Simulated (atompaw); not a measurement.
**Pseudopotential generation for cobalt: PAW (atompaw), PBE, scalar-relativistic.**

Co, PAW, made with atompaw 4.2.0.5 (PBE, scalar-relativistic). Core [Ne], reference 3s2 3p6 3d7 4s1 4p0 (charge +1). Waves: 3s (bound): rc 1.10 bohr; 4s (bound): rc 1.30 bohr; 3p (bound): rc 0.95 bohr; 4p (bound, empty): rc 1.55 bohr; 3d (bound): rc 1.00 bohr; 3d channel at -0.05 Ry: rc 1.00 bohr. Local part: bessel scheme, radius 1.40 bohr. Core correction: smooth core density matched at 1.50 bohr. Augmentation charge: sinc compensation charge, radius 1.40 bohr; PAW radius 1.55 bohr; waves and projectors: custom polynom gramschmidtortho.

All-electron outer shells of the reference configuration (PBE, scalar-relativistic, ld1.x):

```csv
shell,level (eV),outermost node (bohr),outermost maximum (bohr)
2p,-778.64,–,0.17
3s,-111.23,0.31,0.66
3p,-74.47,0.28,0.68
3d,-16.96,–,0.66
4s,-12.76,0.96,2.21
4p,-7.47,1.04,2.76
```

Question: Is a potential produced?

Answer: No. atompaw 4.2.0.5 stopped with "atompaw: The overlap operator has at least one negative eigenvalue!": the overlap operator built from these waves and projectors is not positive definite.

The atompaw run behind this lasted 1.9 s of wall time on one thread (processor not recorded).
